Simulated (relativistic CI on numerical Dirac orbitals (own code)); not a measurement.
# Energy levels of Cf³²⁺

Computed by Dirac-Coulomb-Breit CI, KLI orbitals optimised for each configuration, QED by a radiative potential, unscaled Slater integrals (own radial code, finite nucleus).

Configurations in the expansion (outside the closed core [Kr] 4d10): 4f¹⁴5s²5p⁴, 4f¹⁴5s5p⁵, 4f¹⁴5s²5p³5d, 4f¹⁴5p⁶, 4f¹⁴5s5p⁴5d, 4f¹⁴5s²5p³5f, 4f¹⁴5s²5p³5g, 4f¹⁴5s5p⁴5f, 4f¹³5s²5p⁵, 4f¹⁴5p⁵5d, 4f¹⁴5s5p³5d², 4f¹⁴5s²5p³6s, 4f¹⁴5s5p⁴5g, 4f¹⁴5s²5p²5d5f, 4f¹⁴5s²5p³6p, 4f¹⁴5p⁵5f, 4f¹⁴5p⁵6s, 4f¹³5s²5p⁴5d, 4f¹⁴5s5p³5d6s, 4f¹⁴5s5p⁴6s, 4f¹⁴5s²5p³6d, 4f¹⁴5s²5p²5f6s, 4f¹⁴5s²5p²5d², 4f¹⁴5s²5p5d³, 4f¹⁴5s5p²5d³, 4f¹⁴5s²5p5d²5f, 4f¹⁴5s²5p5d²5g, 4f¹⁴5s5p²5d²5f, 4f¹⁴5p⁴5d², 4f¹⁴5p³5d³, 4f¹⁴5p³5d²5f, 4f¹⁴5p³5d²5g, 4f¹⁴5s²5p²6s², 4f¹⁴5s²5p5d6s², 4f¹⁴5s5p²5d6s², 4f¹⁴5s²5p5f6s², 4f¹⁴5s²5p5g6s², 4f¹⁴5s5p²5f6s². Double excitations out of closed p, d and f shells are left out; levels of such configurations are missing from the list, as are those of other unlisted configurations, and high levels can miss mixing partners. These lack a partner that the ground configuration has and come out too high: 4f¹³5s²5p⁴5d, 4f¹⁴5s²5p³6s, 4f¹⁴5s5p⁴5g, 4f¹⁴5s²5p³6p, 4f¹⁴5s5p⁴6s.

The lowest level is 4f¹⁴5s²5p⁴ ³P2, with 68 % of that term; Hund's rules for 4f¹⁴5s²5p⁴ give ³P with J = 2, in agreement.

| No. | Configuration | Term | J | E (cm⁻¹) | % | Next component (%) | Landé g | Lifetime (s) |
| --- | --- | --- | --- | --- | --- | --- | --- | --- |
| 1 | 4f¹⁴5s²5p⁴ | ³P | 2 | 0 | 68 | 31 ¹D | 1.340 |  |
| 2 | 4f¹⁴5s²5p⁴ | ¹S | 0 | 52476 | 64 | 36 ³P |  | 1.68e-01 |
| 3 | 4f¹⁴5s²5p⁴ | ³P | 1 | 831411 | 99 |  | 1.498 | 8.22e-08 |
| 4 | 4f¹⁴5s²5p⁴ | ¹D | 2 | 856474 | 68 | 31 ³P | 1.154 | 1.38e-07 |
| 5 | 4f¹⁴5s²5p³5d | ³D° | 2 | 974743 | 32 | 30 ³F° | 1.046 | 6.38e-11 |
| 6 | 4f¹⁴5s²5p³5d | ³P° | 0 | 990258 | 61 | 27 ⁵D° |  | 1.14e-06 |
| 7 | 4f¹⁴5s²5p³5d | ³D° | 1 | 994330 | 31 | 28 ³P° | 1.128 | 2.58e-11 |
| 8 | 4f¹⁴5s²5p³5d | ³F° | 3 | 996684 | 28 | 20 ³G° | 1.106 | 1.04e-09 |
| 9 | 4f¹⁴5s²5p³5d | ³F° | 4 | 1132055 | 50 | 26 ⁵D° | 1.260 | 2.89e-05 |
| 10 | 4f¹⁴5s²5p³5d | ³D° | 2 | 1151872 | 33 | 29 ³P° | 1.256 | 5.60e-12 |
| 11 | 4f¹⁴5s²5p³5d | ³D° | 3 | 1217927 | 41 | 20 ¹F° | 1.198 | 1.45e-12 |
| 12 | 4f¹⁴5s²5p³5d | ³D° | 1 | 1236668 | 36 | 29 ³P° | 1.051 | 2.44e-12 |
| 13 | 4f¹⁴5s5p⁵ | ³P° | 2 | 1497677 | 90 | 3 4f¹⁴5s²5p³5d ³D° | 1.481 | 1.75e-12 |
| 14 | 4f¹⁴5s5p⁵ | ¹P° | 1 | 1569959 | 51 | 36 ³P° | 1.176 | 9.87e-13 |
| 15 | 4f¹⁴5s²5p⁴ | ³P | 0 | 1708832 | 63 | 35 ¹S |  | 2.47e-08 |
| 16 | 4f¹⁴5s²5p³5d | ³D° | 1 | 1780368 | 46 | 41 ⁵D° | 0.995 | 1.03e-11 |
| 17 | 4f¹⁴5s²5p³5d | ³F° | 2 | 1780481 | 44 | 29 ⁵D° | 1.039 | 9.44e-11 |
| 18 | 4f¹⁴5s²5p³5d | ⁵D° | 0 | 1783696 | 53 | 27 ¹S° |  | 3.48e-11 |
| 19 | 4f¹⁴5s²5p³5d | ³G° | 3 | 1801842 | 31 | 31 ³F° | 1.089 | 3.39e-11 |
| 20 | 4f¹⁴5s²5p³5d | ³G° | 4 | 1825149 | 50 | 35 ¹G° | 1.056 | 3.26e-07 |
| 21 | 4f¹⁴5s²5p³5d | ³F° | 2 | 1857704 | 64 | 23 ¹D° | 0.825 | 6.52e-12 |
| 22 | 4f¹⁴5s²5p³5d | ³D° | 3 | 1901458 | 46 | 21 ¹F° | 1.227 | 4.33e-13 |
| 23 | 4f¹⁴5s²5p³5d | ³P° | 2 | 1906893 | 36 | 27 ³D° | 1.267 | 3.91e-13 |
| 24 | 4f¹⁴5s²5p³5d | ³S° | 1 | 1912181 | 36 | 30 ³P° | 1.491 | 3.54e-13 |
| 25 | 4f¹⁴5s²5p³5d | ⁵D° | 4 | 1931215 | 52 | 21 ³G° | 1.303 | 1.09e-07 |
| 26 | 4f¹⁴5s²5p³5d | ³D° | 3 | 1931340 | 51 | 24 ³F° | 1.276 | 6.87e-12 |
| 27 | 4f¹⁴5s²5p³5d | ³D° | 1 | 1956810 | 44 | 32 ¹P° | 0.892 | 4.07e-13 |
| 28 | 4f¹⁴5s²5p³5d | ³F° | 4 | 1963441 | 70 | 28 ¹G° | 1.181 | 3.17e-07 |
| 29 | 4f¹⁴5s²5p³5d | ³G° | 5 | 1971890 | 99 |  | 1.197 | 3.33e-07 |
| 30 | 4f¹⁴5s²5p³5d | ³D° | 1 | 1973765 | 38 | 27 ¹P° | 0.988 | 2.89e-12 |

Energies count from the lowest computed level; ° marks odd parity; lifetimes are radiative, by E1, M1, E2, M2, E3 decay to levels of this space only.

The mean weight of the leading LS term, summed over parents, in these 30 levels is 52 %, and that of the leading jj configuration (from the same eigenvectors) 95 %, so jj coupling describes them better and the LS labels are nominal.

At this charge energies of transitions that change n are usually good to better than 1 %, and those within a shell (Δn = 0) to a few per cent.

LS names give the leading component of a level, which can be under half, so a name can repeat, a term be missing and a line seem to break the LS rules.

Run time: the run behind this needed 15 s of wall time on one thread of Arm Neoverse V2. The host was shared with other jobs.
